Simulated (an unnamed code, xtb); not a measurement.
One start, two levels: [tetrachloroaluminate]− (intended: SMILES [Cl][Al-]([Cl])([Cl])[Cl]), all coordinates scaled by 0.88.

```xyz
5

Cl     0.0912    -1.8596     0.1096
Al     0.0018    -0.0053    -0.0018
Cl    -1.5458     0.5953     0.8404
Cl    -0.0293     0.5215    -1.7872
Cl     1.4820     0.7482     0.8389
```
Charge -1, spin multiplicity 1.

With GFN2-xTB (xtb) the first stationary point (minimum) lies 68.9 kcal/mol below the start; the intended bonds are there; point group Td.

**Question.** What does PBE0/def2-TZVPD, restricted in the unnamed code give from the same start?

**Answer.** The same connectivity: the first stationary point (minimum) lies 93.9 kcal/mol below the start; the intended bonds are there; point group Td.
Bonds (Å): Cl1–Al2 2.157, Al2–Cl3 2.157, Al2–Cl4 2.157, Al2–Cl5 2.157; angles (°): Cl1–Al2–Cl3 109.5, Cl1–Al2–Cl4 109.5, Cl1–Al2–Cl5 109.5, Cl3–Al2–Cl4 109.5, Cl3–Al2–Cl5 109.5, Cl4–Al2–Cl5 109.5.  Bonds are judged by distance (1.2 times the sum of covalent radii, 1.32 for bridging hydrogen, 1.5 where pieces are held stiffly; atoms across a flat four-ring of two O, N, S or halogen bridges, and doubly bridged s-block atoms, are not joined).
